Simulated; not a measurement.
Reactions of AlH5SiZn, SMILES `[AlH2][SiH2][ZnH]`.

Program: an electronic-structure code. Geometries: PBE0-D4/def2-TZVP. ΔE: electronic, gas phase. CBS: MP2 limit from def2 TZ/QZ plus the TZ coupled-cluster correction, frozen cores. This one scheme is used for every species. Double bonds are as drawn, so ΔE can hold a change between cis and trans. DFT in def2-TZVPP. Scalar relativity is left out up to krypton. Each species was taken in one conformer, which may not be the lowest. Close contacts that the SMILES don't draw, and that count in the energies: H···Al 1.82 Å in `[AlH2][SiH2][O][AlH][SiH3]`.

```
                                                                           reaction  CCSD/CBS(def2) (kcal/mol)  r2SCAN-D4 (kcal/mol)  ωB97M-V (kcal/mol)  ωB97X-V (kcal/mol)
      `[AlH2][SiH2][ZnH]` + `CB(C)C[SiH3]` → `C[B](C)[ZnH]` + `[AlH2][SiH2]C[SiH3]`                       20.9                  20.6                19.5                20.1
            `[AlH2][SiH2][ZnH]` + `[OH][AlH2]` → `[AlH2][O][SiH2][AlH2]` + `[ZnH2]`                      -12.9                 -11.1               -12.9               -13.4
`[AlH2][SiH2][ZnH]` + `C=C[SiH2][SiH2]O` → `C=C[SiH2][AlH2]` + `O[SiH2][SiH2][ZnH]`                        3.0                   3.0                 2.9                 2.8
                      `[AlH2][SiH2][ZnH]` + `CSC` → `[AlH2][SiH3]` + `CS[CH2][ZnH]`                       13.5                  14.4                13.7                13.6
            `[AlH2][SiH2][ZnH]` + `C#C/N=C/O` → `O/C=[N]/[ZnH]` + `C#C[SiH2][AlH2]`                      -18.6                 -13.0               -15.9               -15.8
  `[AlH2][SiH2][ZnH]` + `[OH][AlH][SiH3]` → `[AlH2][SiH2][O][AlH][SiH3]` + `[ZnH2]`                      -23.1                 -28.0               -26.8               -25.3
                        `[AlH2][SiH2][ZnH]` + `C#C` → `C#[C][ZnH]` + `[AlH2][SiH3]`                       -2.8                  -2.3                -3.3                -4.0
                         `[AlH2][SiH2][ZnH]` + CH₃SH → `C[S][ZnH]` + `[AlH2][SiH3]`                      -12.1                 -10.8               -11.0               -11.6
                       `[AlH2][SiH2][ZnH]` + CH₃NH₂ → `C[NH][ZnH]` + `[AlH2][SiH3]`                        5.6                   6.7                 6.3                 5.3
                       `[AlH2][SiH2][ZnH]` + `NCF` → `FC[NH][ZnH]` + `[AlH2][SiH3]`                        3.7                   5.4                 4.6                 3.6
```

(1) Give the CCSD(T)/CBS values in the same order. (Estimate.)

Largest T1 diagnostic: 0.017, for `O/C=[N]/[ZnH]`.

Results:

(1) Computed: 20.2, -11.8, 3.0, 13.2, -18.3, -24.7, -2.6, -11.8, 5.7, 3.9 kcal/mol.

Wall times of runs on species here (3 to 16 atoms): PBE0-D4/def2-TZVPP single point (26 runs), 0.35 to 7 s each; r2SCAN-D4/def2-TZVPP single point (26 runs), 0.65 to 11 s each; wB97X-V/def2-TZVPP single point (26 runs), 0.85 to 17 s each; wB97M-V/def2-TZVPP single point (26 runs), 1.1 to 24 s each; CCSD(T)/def2-TZVPP single point (16 runs), 1.1 s to 19 min each; PBE0-D4/def2-TZVP vibrational analysis (22 runs), 6 s to 5 min each. They ran on 2 to 4 threads of various AMD EPYC, Arm Neoverse and Intel Xeon processors (where recorded). Some hosts were shared with other jobs. The program was a development build.
